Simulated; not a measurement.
Reactions of C3H7BO, SMILES `CBC=CO`.

Gas-phase electronic energies from the program, PBE0-D4/def2-TZVP geometries. CCSD(T)/CBS adds triple-zeta CCSD(T) − MP2 to the extrapolated MP2 energy (def2 sets, frozen cores). This one scheme is used for every species. Double bonds are as drawn, so ΔE can hold a change between cis and trans. Elements past krypton have def2 core potentials. For I, In outer-core shells are correlated without core-valence functions, which leaves a few kJ/mol of doubt a bond. Each species was taken in one conformer, which may not be the lowest.

Q: Order these by ΔE at CCSD(T)/CBS, lowest first. (An estimate is asked.)
A. `CB/C=C/O` + `[OH][In]([F])[F]` → `O/C=C/BF` + `[CH3][In]([OH])[F]`
B. `CB/C=C/O` + `COBO` → `CBBO` + `CO/C=C/O`
C. `CB/C=C/O` + `CON` → `CBN` + `CO/C=C/O`
D. `CB/C=C/O` + `CC=O` → `CC(=O)/C=C\O` + `BC`
E. `CB/C=C/O` + `FCCI` → `CBCCF` + `O/C=C\I`
F. `CB/C=C/O` + H–F → `O/C=C\F` + `BC`
G. `CB/C=C/O` + `CO[SiH2]N` → `CN[SiH2]OC` + `B/C=C/O`
H. `CB/C=C/O` + `C1CNC1` → `CN1CCC1` + `B/C=C/O`

A: C (-58.0 kcal/mol), A (-25.2 kcal/mol), D (+0.1 kcal/mol), E (+6.4 kcal/mol), H (+10.8 kcal/mol), G (+18.1 kcal/mol), F (+31.8 kcal/mol), B (+69.4 kcal/mol).

Largest T1 diagnostic: 0.018, for `[OH][In]([F])[F]`.

Wall times of runs on species here: PBE0-D4/def2-TZVP vibrational analysis (16 runs), 1.2 s to 2.3 min each. They ran on 2 to 4 threads of various AMD EPYC, Arm Neoverse and Intel Xeon processors (where recorded). Some shared hosts; development build.
